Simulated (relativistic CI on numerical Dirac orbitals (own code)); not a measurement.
**What each ingredient does to the levels of Ts⁵⁶⁺**

Base calculation: Dirac-Coulomb-Breit CI, orbitals from a KLI potential per configuration, model QED, unscaled Slater integrals.

CI space (outside the closed core [Kr]): 4d¹⁰4f¹⁴5s, 4d¹⁰4f¹⁴5p, 4d¹⁰4f¹³5s², 4d¹⁰4f¹⁴5d, 4d¹⁰4f¹⁴5f, 4d¹⁰4f¹⁴5g, 4d¹⁰4f¹²5s5p², 4d¹⁰4f¹³5s5p, 4d¹⁰4f¹³5p², 4d¹⁰4f¹²5s²5p, 4d⁹4f¹⁴5s², 4d¹⁰4f¹²5s5d², 4d¹⁰4f¹⁴6s, 4d¹⁰4f¹³5p5d, 4d¹⁰4f¹³5s5d, 4d¹⁰4f¹²5s²5d. Levels of other configurations are missing.

The lowest level and the first level of each name with at least 55 % of one term (blank where a level has no safe partner in the second run):

```tsv
Level	Base (eV)	Shift (eV)
4d¹⁰4f¹⁴5s ²S1/2	0.000	0.000
4d¹⁰4f¹⁴5p ²P°1/2	124.904	-2.496
4d¹⁰4f¹³5s² ²F°7/2	438.336	-2.978
4d¹⁰4f¹³5s² ²F°5/2	486.524	-1.811
4d¹⁰4f¹⁴5p ²P°3/2	504.056	+1.415
4d¹⁰4f¹³5s5p ⁴G5/2	597.811	-4.248
4d¹⁰4f¹⁴5d ²D3/2	691.590	+1.978
4d¹⁰4f¹⁴5d ²D5/2	753.300	+2.769
4d¹⁰4f¹³5s5p ⁴G11/2	931.621	-1.382
4d¹⁰4f¹³5s5p ²D3/2	934.070	-1.622
4d¹⁰4f¹³5s5p ⁴D1/2	978.080	-0.490
4d¹⁰4f¹⁴5f ²F°5/2	979.404	+3.402
4d¹⁰4f¹³5s5p ⁴D3/2	980.585	-0.445
4d¹⁰4f¹⁴5f ²F°7/2	997.227	+3.853
```

At this charge energies of transitions that change n are usually good to better than 1 %, and those within a shell (Δn = 0) to a few per cent.

Q: One thing was changed in a second run, which moved the levels as shown. Which?
A. one mean potential for all configurations
B. Breit term removed
C. QED terms removed
D. configuration mixing switched off

A: B. Breit term removed. The Breit term mainly narrows fine-structure intervals, so removing it widens them.

LS names give the leading component of a level, which can be under half, so a name can repeat, a term be missing and a line seem to break the LS rules.

Run times: of two timed runs behind this, the shorter took 1.1 s of wall time and the longer 1.3 s, on one thread (processor not recorded).
